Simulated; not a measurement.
Values are calculated unless marked as measured or tabulated.
All-electron atom: neutral plutonium in [Rn] 5f6 7s2. Code: a radial shooting solver on a logarithmic mesh with Libxc functionals. Model: Dirac Kohn-Sham, LDA (Slater exchange, Perdew-Wang correlation), spin-unpolarised, spherical densities, finite nucleus; open shells fill j = l - 1/2 first; Fermi nuclear charge, rms radius 5.8948 fm.

Normalised radial functions P(r) = r R(r) (large component), r in bohr:

r           6s1/2    6p3/2
0.001404   0.0866   0.0023
0.001934   0.1024   0.0042
0.002663   0.1177   0.0073
0.003668   0.1297   0.0127
0.005051   0.1339   0.0217
0.007011   0.1231   0.0364
0.009656   0.0898   0.0582
0.0133     0.0277   0.0882
0.01831   -0.0605   0.1232
0.02522   -0.1529   0.1523
0.03473   -0.2000   0.1519
0.04821   -0.1351   0.0893
0.06639    0.0559  -0.0427
0.09143    0.2537  -0.1844
0.1259     0.2214  -0.1949
0.1734    -0.1204   0.0177
0.2407    -0.3897   0.2793
0.3315    -0.0819   0.1982
0.4565     0.4829  -0.2309
0.6286     0.4027  -0.4436
0.8657    -0.4039  -0.0335
1.202     -0.9948   0.6204
1.655     -0.8348   0.8614
2.279     -0.3801   0.6398
3.139     -0.0956   0.2968
4.322     -0.0121   0.0849
6         -0.0006   0.0127
8.263     0.0000   0.0009
11.38     0.0000   0.0000

6s1/2: eigenvalue -48.554 eV, 5 radial nodes at r = 0.0148, 0.0613, 0.158, 0.346, 0.749 bohr, <r> = 1.42 bohr, 90 % of the charge inside 2.03 bohr. 6p3/2: eigenvalue -19.997 eV, 4 radial nodes at r = 0.0606, 0.170, 0.389, 0.880 bohr, <r> = 1.86 bohr, 90 % of the charge inside 2.72 bohr.

Run time: the run behind this took 0.22 s (wall time) on one thread (processor not recorded).
